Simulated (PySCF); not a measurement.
# Does the structure fit the spectrum?

A compound C5H10F2OSi gives the data below (simulated from a calculation) and was assigned the structure `FC(F)[C@H]1C[SiH2]CCO1`.

13C{1H} NMR (computed): δ 126.5 (CH), 67.9 (CH2, 2C), 8.7 (CH2, 2C).

1H NMR (400 MHz, computed): δ 6.23 (m, 1H), 4.17 (m, 2H), 4.13 (m, 1H), 3.53 (m, 2H), 1.04 (m, 2H), 0.66 (m, 2H).

Computational details: shieldings: GIAO PBE0/pcSseg-1, geometry: PBE0-D3(BJ)/def2-SVP, in PySCF 2.14.0 with density-fitted response routines (no relativistic terms, in vacuum, fast rotation and ring inversion assumed for equivalent nuclei, one conformer).

Referencing at the same level of theory: 1H (σref 31.27), 13C (σref 184.41) against TMS.

(1) Compare with the shifts computed for the proposed structure, pairing carbons in order of shift.

(2) Which isomer fits?

Results:

(1) Atoms are numbered as in `[F:1][CH:2]([F:3])[C@H:4]1[CH2:5][SiH2:6][CH2:7][CH2:8][O:9]1`; H(Xn) means a hydrogen on atom n.

| atom | computed for proposal | given list | difference |
| --- | --- | --- | --- |
| C2 | 117.9 | 126.5 | -8.6 |
| C4 | 78.5 | 67.9 | +10.6 |
| C8 | 69.7 | 67.9 | +1.8 |
| C7 | 9.4 | 8.7 | +0.7 |
| C5 | 3.5 | 8.7 | -5.2 |

The rms difference is 6.6 ppm and the largest +10.6 ppm at C4 (sp3 CH bonded to O). The proposal also would give 5 carbon signals, not 3. The carbon types in order of shift don't match either: CH, CH, CH2, CH2, CH2 for the proposal against CH, CH2, CH2, CH2, CH2 in the data. The proposal doesn't fit.

(2) `InChI=1S/C5H10F2OSi/c6-5(7)9-3-1-8-2-4-9/h5,9H,1-4H2`.

- Carbon types of the structure: 1 × CH, 4 × CH2, leaving 1 H on heteroatoms.
- δC 126.5: sp3 CH bonded to 2 F and Si; 2 electronegative neighbours deshield it.
- δC 67.9: sp3 CH2 bonded to O; the inductive effect lowers its shielding.
- δC 8.7: sp3 CH2 bonded to Si; an electropositive neighbour leaves it electron-rich and shielded.
- δH 6.23: hydrogen on an sp3 CH bonded to 2 F and Si; its carbon carries F, hence the downfield position.

Other isomers checked: C[C@@H]1C[SiH2][C@@H](F)[C@H](F)O1 (rms 12.2 ppm); C[C@@H]1C[SiH2][C@@H](F)[C@@H](F)O1 (rms 13.7 ppm).

This is the structure that produced the data.

Splittings by 19F in the carbon and heteronuclear signals aren't shown, as no couplings were computed. Shifts are as computed. Against solution values, carbons near 30 ppm lie about +2 ppm off and those near 130 ppm about +5 ppm. Of 1211 compounds with measured shifts, 218 miss one by over three times the rms of a fit or turn the order of signals round; such compounds aren't used in these exercises. Multiplicities follow the n + 1 count of equivalent neighbours, as no J values were calculated; m marks all less simple cases, F and P coupling included.

Cost: 4 timed runs behind this (PBE0/pcSseg-1 NMR shielding; inputs of 19 atoms) took 32 to 85 s of wall time each, on one thread of various Arm Neoverse and Intel Xeon processors. The hosts were shared with other jobs, which can slow a run.
